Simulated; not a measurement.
Spin states of NiO ([O]=[Ni]). Each multiplicity (1, 3, 5) was relaxed separately from this start (or a copy with other small noise):

```xyz
2

Ni     0.0266    -0.0198    -0.7985
O     -0.0266     0.0198     0.7985
```

Charge 0. Energies are electronic, without zero-point terms. Only these multiplicities were tried. The multiplicity alone is fixed; the spatial state is the one that the search reached.

Results with r2SCAN/def2-TZVP (unrestricted):

| state | ΔE (kcal/mol) | <S²> | point group | bonding | Hessian |
|---|---|---|---|---|---|
| broken-symmetry M_S = 0 state | 9.4 | 1.02 | C∞v | same bonds | minimum |
| triplet | 0.0 | 2.02 | C∞v | same bonds | minimum |
| quintet | 29.9 | 6.01 | C∞v | same bonds | minimum |

- broken-symmetry M_S = 0 state: Bonds (Å): Ni1–O2 1.615.
- triplet: Distances (Å): Ni1–O2 1.615.
- quintet: Bond lengths (Å): Ni1–O2 1.632.

broken-symmetry M_S = 0 state: With <S²> = 1.02, this M_S = 0 solution mixes singlet and triplet and is not a pure singlet.
